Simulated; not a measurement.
Species: Lv. Configuration: [Rn] 5f14 6d9.75 7s2 7p4 7d0.25 (fractional occupations, a model configuration).

Calculated with a radial shooting solver on a logarithmic mesh with Libxc functionals: scalar-relativistic Kohn-Sham, HCTH/407, spin-unpolarised, spherical densities, point nucleus.

Energy parts (hartree):
| part | energy |
|---|---|
| total | -51928.1483 |
| kinetic | 73395.0334 |
| electron-nucleus | -142703.1735 |
| Hartree | 18137.1611 |
| exchange-correlation | -757.1693 |

Orbitals (lengths in bohr, moments of r in powers of bohr; <r^-3> diverges for s and p1/2; r(max) is where P^2 peaks):
| orbital | occ. | eigenvalue (hartree) | <r^4> | r(max) | <r> | <r^-3> |
|---|---|---|---|---|---|---|
| 1s | 2 | -7885.506 | 4.727e-08 | 0.004633 | 0.009001 | - |
| 2s | 2 | -1638.324 | 5.595e-06 | 0.03147 | 0.03799 | - |
| 2p | 6 | -1180.679 | 7.701e-06 | 0.03033 | 0.03967 | 138900 |
| 3s | 2 | -443.0645 | 0.0002030 | 0.09220 | 0.1000 | - |
| 3p | 6 | -321.9610 | 0.0003325 | 0.1030 | 0.1118 | 37170 |
| 3d | 10 | -257.1879 | 0.0002722 | 0.08570 | 0.1036 | 3065 |
| 4s | 2 | -129.3389 | 0.003779 | 0.2051 | 0.2134 | - |
| 4p | 6 | -90.35680 | 0.006660 | 0.2347 | 0.2446 | 10980 |
| 4d | 10 | -65.75440 | 0.008122 | 0.2378 | 0.2529 | 857.5 |
| 4f | 14 | -43.60241 | 0.007193 | 0.1995 | 0.2390 | 201.4 |
| 5s | 2 | -35.19766 | 0.05301 | 0.4069 | 0.4184 | - |
| 5p | 6 | -22.12525 | 0.1035 | 0.4748 | 0.4924 | 3233 |
| 5d | 10 | -13.02260 | 0.1726 | 0.5208 | 0.5523 | 226.1 |
| 6s | 2 | -7.28748 | 0.8259 | 0.7928 | 0.8332 | - |
| 5f | 14 | -4.77822 | 0.3554 | 0.5649 | 0.6382 | 40.87 |
| 6p | 6 | -3.58327 | 2.126 | 0.9719 | 1.047 | 719.3 |
| 6d | 9.75 | -1.06571 | 7.604 | 1.209 | 1.392 | 34.27 |
| 7s | 2 | -0.88482 | 24.62 | 1.709 | 1.912 | - |
| 7p | 4 | -0.23742 | 170.6 | 2.444 | 2.957 | 71.56 |
| 7d | 0.25 | -0.01652 | 39820 | 8.417 | 11.35 | 0.1175 |

The highest occupied level is 7d at -0.450 eV. The density falls to 0.001 e/bohr^3 at r = 4.83 bohr. Summed over all electrons, <r^2> = 131.3 bohr^2, which gives a Langevin (diamagnetic) susceptibility term of -104 x 10^-6 cm^3/mol.

Run on one thread of a shared host, so times are rough (Arm Neoverse V2): 0.58 s of CPU time, 0.58 s wall, 45 iterations on 2728 mesh points.
